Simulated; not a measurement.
Starting geometry of a relaxation: Hf2O4, start arrangement: pentagonal pyramid, atoms in the order Hf-O-Hf-O-O-O.

```xyz
6

Hf     1.7345     0.0000    -0.1801
O      0.5360     1.6496    -0.1801
Hf    -1.4033     1.0195    -0.1801
O     -1.4033    -1.0195    -0.1801
O      0.5360    -1.6496    -0.1801
O      0.0000     0.0000     0.9006
```
Charge 0, spin multiplicity 1.

Calculation: PBE0-D3(BJ)/def2-TZVP with def2 ECPs, restricted.

After 11 energy evaluations the energy has fallen by 261.8 kcal/mol and the atoms rearrange to a network that is three-dimensional, 6 bonds (2 Hf with 3 neighbours, 2 O with 1 neighbour, 2 O with 2 neighbours). The six Hf–O bonds are the same as at the start; the Hf1–Hf3 distance, not counted as a bond, shortens from 3.30 to 2.97 Å. The end point (C2v): minimum.

Final geometry:
Distances (Å): Hf1–O2 1.978, Hf1–O5 1.768, Hf1–O6 1.978, O2–Hf3 1.978, Hf3–O4 1.768, Hf3–O6 1.978; angles (°): O2–Hf1–O5 110.9, O2–Hf1–O6 82.3, O5–Hf1–O6 110.9, Hf1–O2–Hf3 97.4, O2–Hf3–O4 110.9, O2–Hf3–O6 82.3, O4–Hf3–O6 110.9, Hf1–O6–Hf3 97.4.

Spin–orbit coupling is left out, which matters for heavy atoms. The multiplicity was held at 1; other spin states were not compared, and one may lie lower. Bonds are judged by distance (1.2 times the sum of covalent radii, 1.32 for bridging hydrogen, 1.5 where pieces are held stiffly; atoms across a flat four-ring of two O, N, S or halogen bridges, and doubly bridged s-block atoms, are not joined).
